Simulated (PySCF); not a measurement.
Intended: C6H5 (SMILES [c]1ccccc1), doublet, geometry from GFN2-xTB, PySCF with CCSD/STO-3G.

Input for PySCF:
```python
from pyscf import gto, scf, cc

mol = gto.M(
    atom='''
C 
C  1 1.363243
C  2 1.394093 1 117.253447
C  3 1.383890 2 119.822685 1 -0.000000
C  4 1.383890 3 120.832569 2 0.000000
C  1 1.363243 2 125.015165 3 0.000000
H  2 1.079679 1 122.223480 6 -179.999999
H  3 1.080832 4 120.584017 5 180.000000
H  4 1.080871 5 119.583715 6 180.000000
H  5 1.080832 4 120.584017 9 0.000000
H  6 1.079679 1 122.223480 2 -180.000000
''',
    basis='sto-3g',
    charge=0,
    spin=1,
    verbose=3,
)

mf = scf.UHF(mol)
mf.max_cycle = 2
mf.kernel()

mycc = cc.CCSD(mf)
mycc.kernel()
print('E(CCSD) = %.10f' % mycc.e_tot)
```

What the program printed (banner, timings and long lists left out):

```
SCF not converged.
SCF energy = -227.226191729267 after 2 cycles  <S^2> = 0.75152816  2S+1 = 2.0015276
E(UCCSD) = -227.6367013043339  E_corr = -0.4105095750664974
E(CCSD) = -227.6367013043
```

Q: Find the mistake and give the fix.

A: The correlated step ran on an unconverged SCF. The run doesn't converge: `SCF not converged.`. Mend: converge the SCF first.
```diff
 mf = scf.UHF(mol)
-mf.max_cycle = 2
 mf.kernel()
```
The mended run converges to a CCSD energy of -227.63679 Eh. Its UHF reference (-227.23375 Eh, <S^2> = 0.82) was not tested for stability and need not be the lowest UHF solution.
